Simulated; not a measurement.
O2+, 6 electrons, occupied as [He] 2s2 2p1.5 3d0.5 (fractional occupations, a model configuration). Calculated with a radial shooting solver on a logarithmic mesh with Libxc functionals: non-relativistic Kohn-Sham, PBE, spin-polarised, spherical densities, point nucleus; open shells are filled with parallel spins first.

Unscreened Slater integrals over Kohn-Sham orbitals (hartree). They are taken over the spin-up orbitals.

F0(3d,3d): 0.26368
F2(3d,3d): 0.13284
F4(3d,3d): 0.085170
F0(3d,2p): 0.34695
F2(3d,2p): 0.068175
G1(3d,2p): 0.049057
G3(3d,2p): 0.027768
F0(3d,2s): 0.34686
G2(3d,2s): 0.037427
F0(3d,1s): 0.35173
G2(3d,1s): 0.00024476
F0(2p,2p): 0.95986
F2(2p,2p): 0.44721
F0(2p,2s): 0.92694
G1(2p,2s): 0.56172
F0(2p,1s): 1.3396
G1(2p,1s): 0.17173
F0(2s,2s): 0.90589
F0(2s,1s): 1.2747
G0(2s,1s): 0.10419
F0(1s,1s): 4.7208

Derived for the open shells (J is the average intra-shell exchange parameter used in DFT+U). 2p: J = F2/5 = 0.08944 hartree. 3d: Racah B = F2/49 - 5 F4/441 = 0.001745 hartree, C = 35 F4/441 = 0.006760 hartree, C/B = 3.87, F4/F2 = 0.641, J = (F2 + F4)/14 = 0.01557 hartree.

The run behind this took 0.11 s (wall time) on one thread (processor not recorded).
